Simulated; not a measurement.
Cost and result for the atomization energy of C₂H₉AlSi (`CC[SiH2][AlH2]`) (13 atoms, 12 bonds).

Z-matrix (Å, degrees):
```
C
C 1 1.525
H 1 1.094 2 111.4
H 1 1.093 2 111.7 3 120.0
H 1 1.093 2 111.4 3 -119.9
Si 2 1.889 1 113.0 3 61.1
H 2 1.095 1 110.3 3 -60.4
H 2 1.095 1 110.4 3 -177.5
Al 6 2.459 2 113.7 1 -58.7
H 6 1.497 2 108.7 1 62.9
H 6 1.496 2 109.8 1 178.3
H 9 1.591 6 121.0 2 176.0
H 9 1.593 6 121.2 2 -4.3
```

Total charge 0; spin multiplicity 1. The geometry is a stationary point of PBE0-D4/def2-TZVP. It is one conformer, not always the lowest. Program: an electronic-structure code. All runs use 4 threads of an Arm Neoverse V1 on a shared host. Times are those of one run each, without the atoms' runs, and a repeat can differ threefold. Electronic energies, without spin–orbit coupling; frozen cores. CCSD(T)/CBS adds CCSD(T) − MP2 in def2-TZVPP to the MP2 limit, and its time is that of the two runs behind it. T1 = 0.011. B3LYP takes the VWN-RPA correlation (the form of Gaussian; ORCA's B3LYP/G).

CCSD(T)/CBS is a level of theory with its own doubt, some kJ/mol a heavy atom from the limit and from the frozen cores, so smaller differences don't rank the functionals.

```tsv
level	functions	wall time	atomization (kJ/mol)	difference from CCSD(T)/CBS	per bond
PBE-D4/def2-TZVPP (with forces)	272	2.9 s	4273.6	-0.6	-0.1
PBE0-D4/def2-TZVPP	272	3.4 s	4256.4	-17.8	-1.5
r2SCAN-D4/def2-TZVPP (with forces)	272	5.5 s	4274.2	0.0	0.0
B3LYP-D4/def2-TZVPP (with forces)	272	5.5 s	4269.7	-4.5	-0.4
B2PLYP/def2-TZVPP	272	6.5 s	4216.0	-58.2	-4.9
ωB97X-V/def2-TZVPP	272	9 s	4292.0	17.8	1.5
ωB97M-V/def2-TZVPP (with forces)	272	13 s	4273.6	-0.6	-0.1
MP2/def2-QZVPP	524	26 s	4224.5	-49.7	-4.1
CCSD(T)/def2-TZVPP	272	120 s	4181.3	-92.9	-7.7
CCSD(T)/CBS(def2)	–	2.4 min	4274.2	0.0	0.0
```

In def2-TZVPP, CCSD(T) changes the Hartree–Fock value by +907.9 kJ/mol (the triples alone add +38.7 kJ/mol) and MP2 changes it by +896.2 kJ/mol; breaking electron pairs costs correlation energy, which Hartree–Fock lacks. The D4 term adds +39.9 kJ/mol with B3LYP and +21.2 kJ/mol with PBE0; it sums over pairs of atoms, weighted by their polarisabilities, and B3LYP, whose exchange is more repulsive, gets the larger term. From PBE to PBE0 (25 % exact exchange), in def2-TZVPP and without D4, the atomization energy moves by −13.6 kJ/mol: exact exchange takes away binding that semilocal exchange gives to molecules.
